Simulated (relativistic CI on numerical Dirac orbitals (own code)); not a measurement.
# Sensitivity of the levels of Rf⁴²⁺ to α and to the nuclear radius

Method of calculation: Dirac-Coulomb-Breit CI, KLI orbitals optimised for each configuration, derivatives by finite differences, unscaled Slater integrals, QED left out (own radial code, finite nucleus).

Configuration list (outside the closed core [Kr] 4d10): 4f¹⁴5s², 4f¹⁴5s5p, 4f¹⁴5p², 4f¹⁴5s5d, 4f¹⁴5s5f, 4f¹⁴5d², 4f¹²5s²5p², 4f¹⁴5p5d. Levels of other configurations are missing.

With x = (α/α₀)² − 1 an excitation energy changes as ω = ω₀ + qx; K = 2q/ω₀ is the relative enhancement. Terms are leading LS components, so labels can repeat. The field-shift factor is F = δν/δ⟨r²⟩ for the transition from the lowest level.

Lowest level 4f¹⁴5s² ¹S0.

```tsv
Level	ω₀ (cm⁻¹)	q (cm⁻¹)	F (GHz/fm²)
4f¹⁴5s5p ³P°0	692747	202300	-11600
4f¹⁴5s5p ³P°1	747574	220900	-11600
4f¹⁴5p² ³P0	1564136	445100	-23300
4f¹⁴5s5p ³P°2	2046344	2.345e+06	-14000
4f¹⁴5s5p ¹P°1	2150746	2.32e+06	-13900
4f¹⁴5p² ³P1	2865367	2.557e+06	-25700
4f¹⁴5p² ¹D2	2876580	2.553e+06	-25300
4f¹⁴5s5d ³D1	3256869	2.412e+06	-13900
4f¹⁴5s5d ³D2	3285055	2.418e+06	-14100
4f¹⁴5s5d ³D3	3497904	2.672e+06	-13900
4f¹⁴5s5d ¹D2	3548753	2.669e+06	-14100
4f¹⁴5p5d ³F°2	3990177	2.641e+06	-25700
4f¹⁴5p5d ³D°1	4098577	2.624e+06	-25600
```

At this charge energies of transitions that change n are usually good to better than 1 %, and those within a shell (Δn = 0) to a few per cent.

Question: Which transition from the lowest level has the largest |K|?

Answer: 4f¹⁴5s5p ³P°2 at 2046344 cm⁻¹, K = 2.29.
